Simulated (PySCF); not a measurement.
Isomers of C6H11N, mass 97.089 u with the commonest isotopes. Method: PBE0/def2-SVPD in PySCF (dipole) on a GFN2-xTB geometry, gas phase. One conformer each, none proved a minimum here; rigid rotors.

Task: Order these by rotational constant C, smallest first.
A. `C/N=C1\CC[C@@H]1C`
B. `[CH2:1]=[CH:2][CH2:3][N:4]([CH3:5])[CH:6]=[CH2:7]` with C1–C2–C3–N4 124°, C2–C3–N4–C5 -66°, C3–N4–C6–C7 -156°
C. `[CH3:1][CH2:2][N:3]1[CH2:4][CH:5]=[CH:6][CH2:7]1` with C1–C2–N3–C4 66°, C2–N3–C4–C5 147°, N3–C4–C5–C6 -11°, C5–C6–C7–N3 11°, C2–N3–C7–C6 -148°
D. `[CH2:1]1[CH2:2][CH:3]([C@@H:4]2[CH2:5][NH:6]2)[CH2:7]1` with C2–C3–C4–C5 -96°, C7–C1–C2–C3 9°, C1–C2–C3–C4 -128°, C3–C4–C5–N6 -110°, C2–C3–C7–C1 9°

Result: B (1409 MHz), D (1456 MHz), A (1515 MHz), C (1548 MHz).

Task: Order these by rotational constant A, smallest first.
A. `[CH3:1][CH2:2][N:3]1[CH2:4][CH:5]=[CH:6][CH2:7]1` with C1–C2–N3–C4 66°, C2–N3–C4–C5 147°, N3–C4–C5–C6 -11°, C5–C6–C7–N3 11°, C2–N3–C7–C6 -148°
B. `C/N=C1\CC[C@@H]1C`
C. `[CH2:1]1[CH2:2][CH:3]([C@@H:4]2[CH2:5][NH:6]2)[CH2:7]1` with C2–C3–C4–C5 -96°, C7–C1–C2–C3 9°, C1–C2–C3–C4 -128°, C3–C4–C5–N6 -110°, C2–C3–C7–C1 9°
D. `[CH2:1]=[CH:2][CH2:3][N:4]([CH3:5])[CH:6]=[CH2:7]` with C1–C2–C3–N4 124°, C2–C3–N4–C5 -66°, C3–N4–C6–C7 -156°

Result: B (4466 MHz), D (5339 MHz), A (6326 MHz), C (6899 MHz).

Task: Order these by rotational constant B, smallest first.
A. `[CH2:1]=[CH:2][CH2:3][N:4]([CH3:5])[CH:6]=[CH2:7]` with C1–C2–C3–N4 124°, C2–C3–N4–C5 -66°, C3–N4–C6–C7 -156°
B. `N(=C1/CC[C@@H]1C)/C`
C. `[CH2:1]1[CH2:2][CH:3]([C@@H:4]2[CH2:5][NH:6]2)[CH2:7]1` with C2–C3–C4–C5 -96°, C7–C1–C2–C3 9°, C1–C2–C3–C4 -128°, C3–C4–C5–N6 -110°, C2–C3–C7–C1 9°
D. `[CH3:1][CH2:2][N:3]1[CH2:4][CH:5]=[CH:6][CH2:7]1` with C1–C2–N3–C4 66°, C2–N3–C4–C5 147°, N3–C4–C5–C6 -11°, C5–C6–C7–N3 11°, C2–N3–C7–C6 -148°

Result: A (1525 MHz), C (1659 MHz), D (1896 MHz), B (2020 MHz).

```
            SMILES  point group  Ia (u·Å²)  Ib (u·Å²)  Ic (u·Å²)      κ  μa (D)  μb (D)  μc (D)
 C/N=C1\CC[C@@H]1C           C1     113.15     250.13     333.64  -0.66    0.50    1.56    0.35
       C=CCN(C)C=C           C1      94.65     331.48     358.57  -0.94    1.35    0.35    0.29
C1CC([C@@H]2CN2)C1           C1      73.26     304.63     347.16  -0.93    1.14    0.78    1.04
        CCN1CC=CC1           C1      79.89     266.49     326.53  -0.85    0.14    0.06    0.62
```

Cost: 4 timed runs behind this (TDDFT PBE0/def2-SVPD; inputs of 18 atoms) took 24 to 47 s of wall time each, on one thread of various AMD EPYC, Arm Neoverse and Intel Xeon processors. The hosts were shared with other jobs, which can slow a run.
